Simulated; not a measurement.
One change: `C=CC[SiH2]F` becomes `C=CCCO`.

PBE0-D4/def2-TZVP geometries, multiplicity 1. Each molecule was computed in one conformer, which needn't be the lowest.

| property | `C=CC[SiH2]F` |
| --- | --- |
| size of the dipole moment (PBE/def2-TZVPP) / D | 1.34 |
| LUMO energy (PBE0/def2-TZVPP) / eV | -0.21 |
| size of the dipole moment (ωB97M-V/def2-TZVPP) / D | 1.39 |
| HOMO–LUMO gap (PBE/def2-TZVPP) / eV | 5.11 |
| LUMO energy (ωB97M-V/def2-TZVPP) / eV | 1.78 |
| HOMO energy (PBE0/def2-TZVPP) / eV | -7.41 |

Give the same properties after the change, and the shifts. (Estimate.)

The calculation gave: 
| property | `C=CCCO` | shift |
| --- | --- | --- |
| size of the dipole moment (PBE/def2-TZVPP) / D | 1.66 | 0.32 |
| LUMO energy (PBE0/def2-TZVPP) / eV | 0.02 | 0.23 |
| size of the dipole moment (ωB97M-V/def2-TZVPP) / D | 1.76 | 0.37 |
| HOMO–LUMO gap (PBE/def2-TZVPP) / eV | 5.09 | -0.02 |
| LUMO energy (ωB97M-V/def2-TZVPP) / eV | 2.10 | 0.32 |
| HOMO energy (PBE0/def2-TZVPP) / eV | -7.66 | -0.25 |

With PBE0 the HOMO falls by 0.25 eV and the LUMO rises by 0.23 eV, so the gap widens by about 0.48 eV. PBE moves the HOMO by 0.19 eV and ωB97M-V by -0.35 eV. Dipoles are sizes alone; their direction can turn.

Positive LUMOs are unbound, so they and the gaps depend on the basis.

Wall times of runs on species here (12 to 13 atoms): PBE0-D4/def2-TZVPP single point (2 runs), 2.8 to 4.6 s each on 2 to 4 threads; PBE0-D4/def2-TZVP vibrational analysis, 81 s on one NVIDIA H100 GPU, with 2 threads. They ran on AMD EPYC 7R13 or Arm Neoverse V1. The hosts and some GPUs were shared, so the times are rough. The program was a development build.
